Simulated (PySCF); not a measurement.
Dipole response of Po⁺ (polonium, charge +1)

[Xe] 4f14 5d10 6s2 6p3, high-spin 4S determinant. Computed with PySCF 2.14 in ANO-RCC-VTZP (8s7p5d3f2g, 93 functions), with the spin-free X2C one-electron Hamiltonian (Gaussian nucleus). Coupled (time-dependent) response in atomic units; α is the mean over directions. The basis has no added diffuse functions, which lowers α and C₆.

| method | mean α (bohr³) | C₆ (like pair) | S(−4) |
| --- | --- | --- | --- |
| PBE0 | 22.16 | 217.9 | 87.06 |

S(−4) is the Cauchy moment in α(ω) = α(0) + S(−4) ω² + …

α(iu) at PBE0:

```
u (hartree)  α(iu) (bohr³)
          0          22.16
     0.0500          21.95
      0.100          21.33
      0.200          19.28
      0.300          16.77
      0.500          12.24
      0.750          8.454
       1.00          6.197
       1.50          3.845
       2.00          2.683
       3.00          1.557
       5.00         0.7254
```

A single London oscillator, α(iu) = α/(1 + u²/ω²), gives C₆ = (3/4) ω α². Matching the computed C₆ needs ω = 4 × 217.9 / (3 × 22.16²) = 0.592 hartree.

For an ion, C₆ is the dispersion term alone; charge-induced terms of lower order in 1/R come first.

Spin-orbit coupling, which splits the p, d and f shells strongly at this Z, is absent. Spin-orbit coupling is strong in this species (close to jj coupling), so the high-spin LS determinant is a model state, not a physical level.
